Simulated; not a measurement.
CH₇NO₂Si, singlet: a relaxation.

The input file, in.yaml:

```yaml
crystal:
  periodic: [false, false, false]
  atoms:
    - {symbol: H, position_ang: [-0.303680, -1.081134, -1.477289]}
    - {symbol: O, position_ang: [-0.259093, -1.251615, -0.290918]}
    - {symbol: C, position_ang: [0.050386, -0.097509, 0.184607]}
    - {symbol: Si, position_ang: [0.220019, 0.001958, 2.081129]}
    - {symbol: N, position_ang: [0.230411, 0.913619, -0.618543]}
    - {symbol: H, position_ang: [0.032105, 0.464547, -1.822389]}
    - {symbol: O, position_ang: [-0.195102, -0.465049, -2.538916]}
    - {symbol: H, position_ang: [1.312973, -0.902399, 2.509916]}
    - {symbol: H, position_ang: [-1.063177, -0.412262, 2.696452]}
    - {symbol: H, position_ang: [0.538959, 1.405033, 2.454373]}
    - {symbol: H, position_ang: [0.478189, 1.794260, -0.195955]}
    - {symbol: H, position_ang: [-1.042088, -0.369448, -2.982468]}
basis:
  gaussian: {orbitals: def2-mTZVP}
hamiltonian: {xc: {name: BLYP}, dispersion: d4}
relax: {f_tol: 0.03, max_steps: 60, escape_saddle: true}
```

Launched with

```bash
dft run in.yaml --threads 8 --pin off --events-out ev --progress --plain --max-ram 19148MiB
```

Output of the program:

```
Error: invalid value for `relax.escape_saddle`: a Gaussian basis doesn't support `true`; leave it out, and run phonons on the result
```

The run took about 0.05 s on 8 CPU threads of an Intel Xeon 6975P-C (shared host).


The program refused the input.